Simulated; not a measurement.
Saddle point of CH₇FSSi, closed shell (CH₅FSi ([CH3][SiH2][F]) + H₂S → CH₆SSi ([CH3][SiH2][SH]) + HF; bonds formed: Si1–S7, F2–H6; bonds broken: Si1–F2, H6–S7), PBE0-D4/def2-TZVP structure:

```csv
atom,x (Å),y (Å),z (Å)
Si1,-0.4047,0.1200,-0.4536
F2,1.4845,0.3742,-0.7286
H3,-0.4907,0.2390,-1.9317
H4,-1.8026,0.5087,-0.0672
C5,-0.1637,-1.5555,0.3167
H6,1.4031,1.2725,0.1345
S7,0.3630,1.8799,1.0662
H8,-0.0817,-1.4680,1.4034
H9,-1.0420,-2.1718,0.1066
H10,0.7297,-2.0531,-0.0591
H11,0.0052,2.8543,0.2129
```

Energies are electronic, without zero-point energy. Barriers and step energies count from the start structure reached by relaxing down the imaginary mode; all methods use the PBE0-D4 structures, on which another method's saddle can fall below an end. Computed with an electronic-structure code (basis: def2-TZVPP, with def2-QZVPP for the basis limit); correlated methods freeze the cores. B3LYP uses VWN-RPA correlation. Extrapolation: Hartree–Fock as exp(−7.88 √X), correlation as X^−2.97.

```tsv
method	barrier (kcal/mol)	step energy (kcal/mol)
SPW92	28.16	9.46
PBE-D4	35.36	10.53
BLYP-D4	41.30	14.41
r2SCAN-D4	40.59	14.00
B97M-V	45.91	16.47
PBE0-D4	40.94	11.60
B3LYP-D4	45.36	15.20
r2SCAN0-D4	?	14.10
BHLYP-D4	51.75	16.93
CAM-B3LYP-D4	47.13	16.79
wB97X-V	?	15.20
wB97M-V	44.76	15.16
B2PLYP	47.23	16.04
PBE-QIDH	45.12	13.21
RPA on PBE	?	16.81
HF	67.37	21.72
MP2	45.88	14.20
CCSD	51.69	16.58
CCSD(T)	48.08	15.42
```

Problem. Fill in the withheld barriers. (Judge from chemistry; the value comes from the calculation.)

Solution. The calculation gives: r2SCAN0-D4 44.22; wB97X-V 46.07; RPA on PBE 47.71 kcal/mol. Each is the energy of the saddle less that of the start structure, by the same method.

For comparison, the barrier by CCSD(T) at an estimated basis limit (MP2 extrapolated from triple and quadruple zeta, plus CCSD(T) − MP2 in triple zeta) is 47.25 kcal/mol.

T1 diagnostic: at most 0.013.

Labels in which every atom is bracketed show which atoms are joined, not bond orders.

For scale, one of the runs: CCSD(T)/def2-TZVPP, 244 basis functions, launched by `dft run in.yaml --threads 4 --pin off --events-out ev --progress --plain --max-ram 9574MiB`. Time: 81 s of wall clock on 4 CPU threads of an Arm Neoverse V2; the host was shared. Peak host memory: 4.7 GiB.
